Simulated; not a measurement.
Cm21+, 75 electrons, occupied as [Xe] 4f14 5d7.

Method: non-relativistic Kohn-Sham, LB94 model potential, spin-polarised, spherical densities, point nucleus; open shells are filled with parallel spins first (spin-orbit coupling, left out, can overturn this in heavy ions); relativity is left out, which matters for an element this heavy; computed with a radial shooting solver on a logarithmic mesh with Libxc functionals.

Energy parts (eV):
kinetic: 769686.91
electron-nucleus: -1789086.19
Hartree: 262937.34
(The LB94 potential has no energy functional, so no total or exchange-correlation energy is given.)

Orbitals (lengths in bohr, moments of r in powers of bohr):
orbital,occ.,eigenvalue (eV),<r>
1s up,1,-110472.9,0.01574
1s down,1,-110473.0,0.01574
2s up,1,-19744.16,0.06573
2s down,1,-19743.68,0.06573
2p up,3,-19154.57,0.05538
2p down,3,-19154.31,0.05538
3s up,1,-5410.646,0.1630
3s down,1,-5410.481,0.1630
3p up,3,-5117.653,0.1543
3p down,3,-5117.383,0.1543
3d up,5,-4568.421,0.1334
3d down,5,-4567.841,0.1335
4s up,1,-1745.219,0.3447
4s down,1,-1744.875,0.3448
4p up,3,-1607.190,0.3430
4p down,3,-1606.820,0.3432
4d up,5,-1349.042,0.3369
4d down,5,-1348.638,0.3371
4f up,7,-990.4827,0.3186
4f down,7,-990.1591,0.3188
5s up,1,-721.0036,0.6772
5s down,1,-719.5308,0.6758
5p up,3,-663.6451,0.6956
5p down,3,-662.0435,0.6941
5d up,5,-560.5393,0.7365
5d down,2,-558.7461,0.7349

The highest occupied level is 5d down at -558.75 eV. Spin moment in Bohr magnetons: 3. The density falls to 0.001 e/bohr^3 at r = 1.73 bohr. Summed over all electrons, <r^2> = 12.99 bohr^2, which gives a Langevin (diamagnetic) susceptibility term of -10.3 x 10^-6 cm^3/mol. The electron density at the nucleus is 6.397e+05 e/bohr^3.

Run time: the run behind this needed 0.27 s (wall time) on one thread (processor not recorded).
